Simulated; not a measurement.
All-electron atom: U58+ in [Ar] 3d10 4s2 4p4 (the NIST ground configuration). Calculated with a radial shooting solver on a logarithmic mesh with Libxc functionals: non-relativistic Kohn-Sham, LB94 model potential, spin-polarised, spherical densities, point nucleus; open shells are filled with parallel spins first (spin-orbit coupling, left out, can overturn this in heavy ions); relativity is left out, which matters for an element this heavy.

Unscreened Slater integrals over Kohn-Sham orbitals (eV). They are taken over the spin-up orbitals. Empty in this configuration: 4d.

| integral | value |
|---|---|
| F0(4p,4p) | 76.826 |
| F2(4p,4p) | 39.943 |
| F0(4p,4s) | 76.091 |
| G1(4p,4s) | 50.817 |
| F0(4p,3d) | 97.472 |
| F2(4p,3d) | 28.198 |
| G1(4p,3d) | 9.0636 |
| G3(4p,3d) | 9.1972 |
| F0(4p,4d) | 78.540 |
| F2(4p,4d) | 39.886 |
| G1(4p,4d) | 47.517 |
| G3(4p,4d) | 30.992 |
| F0(4s,4s) | 75.445 |
| F0(4s,3d) | 95.493 |
| G2(4s,3d) | 8.4817 |
| F0(4s,4d) | 77.731 |
| G2(4s,4d) | 35.831 |
| F0(3d,3d) | 179.38 |
| F2(3d,3d) | 92.729 |
| F4(3d,3d) | 59.977 |
| F0(3d,4d) | 102.63 |
| F2(3d,4d) | 31.895 |
| F4(3d,4d) | 16.301 |
| G0(3d,4d) | 9.8585 |
| G2(3d,4d) | 12.899 |
| G4(3d,4d) | 10.296 |
| F0(4d,4d) | 80.774 |
| F2(4d,4d) | 41.070 |
| F4(4d,4d) | 28.069 |

Derived for the open shells (J is the average intra-shell exchange parameter used in DFT+U). 4p: J = F2/5 = 7.989 eV.

Run time: the calculation behind this took 0.14 s (wall time) on one thread (processor not recorded).
